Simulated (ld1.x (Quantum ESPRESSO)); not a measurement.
# W: excitation energies, all-electron against TM

- Element: tungsten (W)
- Generator: ld1.x (Quantum ESPRESSO) 7.5
- Type: norm-conserving Troullier–Martins (Kleinman–Bylander form)
- Functional: PBE
- Relativity: scalar-relativistic
- Frozen core: [Kr] 4d10 4f14
- Valence charge: 14
- Reference configuration: 5s2 5p6 5d5 6s1 6p0
- Partial waves: 5s (bound): rc 0.55 bohr; 5p (bound): rc 1.90 bohr; 5d (bound): rc 1.50 bohr
- Local potential: all-electron potential smoothed inside 1.35 bohr (lloc = -1)
- Core correction: none

Occupied shells without a wave of their own: 6s. They enter only through the test configuration that unscreens the potential.

Energies are relative to the spin-unpolarised reference configuration 5s2 5p6 5d5 6s1 6p0; without spin polarisation the order of configurations can differ from experiment. Not all tests gave a result: 4 of 7 tests not solved or not reliable. Left out of the table: 5s2 5p6 5d4 6s2 6p0 (solver errors, printed error -104 eV); 5s2 5p6 5d4 6s1 6p0 (solver errors, printed error -238 eV); 5s2 5p6 5d4 6s1.5 6p0 (solver errors, printed error -1594 eV); 5s2 5p6 5d4 6s1 6p1 (solver errors, printed error -1594 eV).

```json
{"valence configuration": "5s2 5p6 5d4 6s0 6p0", "charge": "+2", "ΔE all-electron (eV)": "23.024", "error AE − PS (meV)": "-150"}
{"valence configuration": "5s2 5p6 5d5 6s0 6p0", "charge": "+1", "ΔE all-electron (eV)": "8.153", "error AE − PS (meV)": "-115"}
{"valence configuration": "5s2 5p6 5d4 6s0 6p1", "charge": "+1", "ΔE all-electron (eV)": "12.797", "error AE − PS (meV)": "+9.6"}
```

Levels in the configuration 5s2 5p6 5d4 6s0 6p1:

```csv
level,all-electron (eV),pseudo (eV)
5s,-88.057,-88.231
5p,-52.199,-52.132
5d,-12.995,-12.938
6p,-7.547,-7.656
```

A Bessel basis up to 400 Ry misses an occupied level by 2.32 Ry, so cutoffs and ghosts were not judged.

Timing: the run behind this took 12 s of wall time on one thread (processor not recorded).
